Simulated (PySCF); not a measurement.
The aim was a calculation of C3H4N2, charge +1, doublet (typed; the unrestricted solution is spin-contaminated), at a GFN2-xTB geometry (a state made from the parent by changing its charge; the spin is typed, not shown lowest) with MP2/STO-3G (PySCF).

The PySCF input:
```python
from pyscf import gto, scf, mp

mol = gto.M(
    atom='''
C 
C  1 1.420608
N  2 1.343700 1 105.928595
C  3 1.360657 2 107.709384 1 5.188651
N  4 1.314727 3 109.148601 2 -6.205143
H  1 1.076228 5 123.715644 4 -174.489190
H  2 1.076262 3 124.425647 4 175.821659
H  3 1.015738 2 125.894674 7 -11.005535
H  4 1.076650 5 125.212636 1 -175.133053
''',
    basis='sto-3g',
    charge=1,
    spin=1,
    verbose=5,
)

mf = scf.UHF(mol)
mf.kernel()

pt = mp.MP2(mf, frozen=10)
pt.kernel()
print('E(MP2) = %.10f' % pt.e_tot)
```

The log (banner, timings and long lists left out):

```
PySCF version 2.14.0

[INPUT] verbose = 5
[INPUT] max_memory = 4000
[INPUT] num. atoms = 9
[INPUT] num. electrons = 35
[INPUT] charge = 1
[INPUT] spin (= nelec alpha-beta = 2S) = 1
[INPUT] symmetry False subgroup None
[INPUT] Mole.unit = angstrom
[INPUT] Symbol           X                Y                Z      unit          X                Y                Z       unit  Magmom
[...]
[INPUT] ---------------- BASIS SET ----------------
[INPUT] l, kappa, [nprim/nctr], expnt,             c_1 c_2 ...
[INPUT] C
[...]
                                13.045096         0.53532814
                                3.5305122         0.44463454
[...]
                                0.6834831         0.39951283
                                0.2222899         0.70011547
[...]
                                0.6834831         0.60768372
                                0.2222899         0.39195739
[INPUT] N
[...]
                                18.052312         0.53532814
                                4.8856602         0.44463454
[...]
                                0.8784966         0.39951283
                                0.2857144         0.70011547
[...]
                                0.8784966         0.60768372
                                0.2857144         0.39195739
[INPUT] H
[...]
                                0.62391373        0.53532814
                                0.1688554         0.44463454

nuclear repulsion = 164.305603719592
number of shells = 19
number of NR pGTOs = 87
number of NR cGTOs = 29
basis = sto-3g
ecp = {}

******** <class 'pyscf.scf.uhf.UHF'> ********
method = UHF
initial guess = minao
damping factor = 0
level_shift factor = 0
DIIS = <class 'pyscf.scf.diis.CDIIS'>
diis_start_cycle = 1
diis_space = 8
diis_damp = 0
SCF conv_tol = 1e-09
SCF conv_tol_grad = None
SCF max_cycles = 50
direct_scf = True
direct_scf_tol = 1e-13
number electrons alpha = 18  beta = 17
Set gradient conv threshold to 3.16228e-05
E1 = -626.1508920134373  E2 = 238.05323483565257  Ecoul = 269.14629981719236  Exc = -31.093064981539783
init E= -223.792053458192
cond(S) = 13.59098460796264

  alpha mo_energy =
[-15.51182586 -15.48010312 -11.08364665 -11.07966413 -11.07913811
  -1.83030806  -1.37425641  -1.18705763  -0.83573381  -0.76741219
  -0.68891696  -0.48576951  -0.45790853  -0.44201661  -0.40706743
  -0.26766231  -0.25070593  -0.10795208   0.20403674   0.24033973
   0.4622596    0.50208208   0.54014151   0.5873153    0.60180754
[...]
  -1.61538596  -1.40813349  -1.28294046  -1.07256788  -1.04584338
  -1.00955069  -0.87521345  -0.85879816  -0.84414124  -0.81158545
  -0.63513657  -0.6102114   -0.60078395  -0.05257548   0.10051252
   0.2919796    0.31992439   0.37809242   0.386137     0.38959505
   0.46539471   0.66522962   0.68938606   0.72852807]
  beta  mo_energy =
[-15.77244085 -15.6212582  -11.4352151  -11.41376924 -11.3761424
  -1.60998319  -1.4324823   -1.21581682  -1.06083423  -1.02737428
  -0.99109417  -0.85213494  -0.83940631  -0.82427311  -0.80369241
  -0.66110234  -0.618653    -0.16134837   0.08185598   0.15124136
   0.2895917    0.34088217   0.39262584   0.4043041    0.41810657
   0.48730451   0.67200306   0.69532282   0.74289085]
multiplicity <S^2> = 0.95440989  2S+1 = 2.1949122
E1 = -616.2676791685949  E2 = 230.19870646818984  Ecoul = 260.1149236562844  Exc = -29.916217188094578
cycle= 17 E= -221.763368980813  delta_E= -5.11e-10  |g|= 6.73e-06  |ddm|= 6.84e-05
  alpha mo_energy =
[-15.76326285 -15.6098854  -11.44967405 -11.43124963 -11.39021827
  -1.61538689  -1.40813376  -1.28294057  -1.07256824  -1.04584375
  -1.00955146  -0.87521397  -0.85879833  -0.84414146  -0.81158448
  -0.63513672  -0.61021121  -0.60078406  -0.05257592   0.10051321
   0.29197824   0.31992314   0.37809317   0.38613679   0.38959536
   0.46539442   0.6652296    0.68938556   0.72852897]
  beta  mo_energy =
[-15.77244684 -15.62125847 -11.43521595 -11.41377057 -11.37613591
  -1.60998469  -1.43248308  -1.21581689  -1.0608353   -1.02737462
  -0.99109457  -0.8521353   -0.83940681  -0.82427463  -0.80369177
  -0.66110287  -0.61865285  -0.16134759   0.0818552    0.15124284
   0.28959013   0.34088104   0.39262536   0.40430503   0.41810742
   0.48730426   0.67200301   0.69532236   0.74289178]
multiplicity <S^2> = 0.95441414  2S+1 = 2.1949161
E1 = -616.2676830903657  E2 = 230.19871038987884  Ecoul = 260.11492914074887  Exc = -29.91621875087003
Extra cycle  E= -221.763368980895  delta_E= -8.18e-11  |g|= 4.57e-06  |ddm|= 1.44e-05
converged SCF energy = -221.763368980895  <S^2> = 0.95441414  2S+1 = 2.1949161

******** <class 'pyscf.mp.ump2.UMP2'> ********
nocc = (np.int64(8), np.int64(7)), nmo = (19, 19)
frozen orbitals 10
transform (ia|jb) incore
E(UMP2) = -221.887770693686  E_corr = -0.124401712791679
E(SCS-UMP2) = -221.887186426692  E_corr = -0.12381744579697
E_corr(same-spin) = -0.0293822417919757
E_corr(oppo-spin) = -0.0950194709997037
E(MP2) = -221.8877706937
```

### Question
Why isn't this the intended calculation, and what should change?

### Answer
frozen counts orbitals, not electrons: 10 is the number of core electrons, so frozen=10 freezes valence orbitals too. The run ends without an error, but with the wrong result: -221.88777 Eh against -222.01182 Eh for the correct input (77.8 kcal/mol). Signs: MP2 correlation energy -0.1244 Eh in place of -0.2485 Eh. Mend: give the number of core orbitals, or none as in the mended run.
```diff
-pt = mp.MP2(mf, frozen=10)
+pt = mp.MP2(mf)
 pt.kernel()
```
